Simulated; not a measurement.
Results of a calculation; reference values are marked as such.
Correlation energies from several functionals, in hartree. Species: Og [Rn] 5f14 6d10 7s2 7p6; Cn [Rn] 5f14 6d10 7s2. Code: a radial shooting solver on a logarithmic mesh with Libxc functionals. Model: non-relativistic Kohn-Sham, PBE, spin-polarised, spherical densities, point nucleus. Every spin shell is full or empty, so the densities are truly spherical. Functionals are evaluated on that one density, not self-consistently.

functional       Og       Cn
PW92        -12.886  -12.205
PZ          -12.908  -12.223
Chachiyo    -12.761  -12.085
LYP         -6.5808  -6.2578
P86         -8.7845  -8.2945
AM05        -12.236  -11.581
r2SCAN      -7.9113  -7.4756
B95         -9.8547  -9.2860
Tao-Mo      -7.7220  -7.2921

Timing: of two timed runs behind this, the shorter took 0.36 s of wall time and the longer 0.37 s, on one thread of Intel Xeon Platinum 8488C. The hosts were shared with other jobs, which can slow a run.
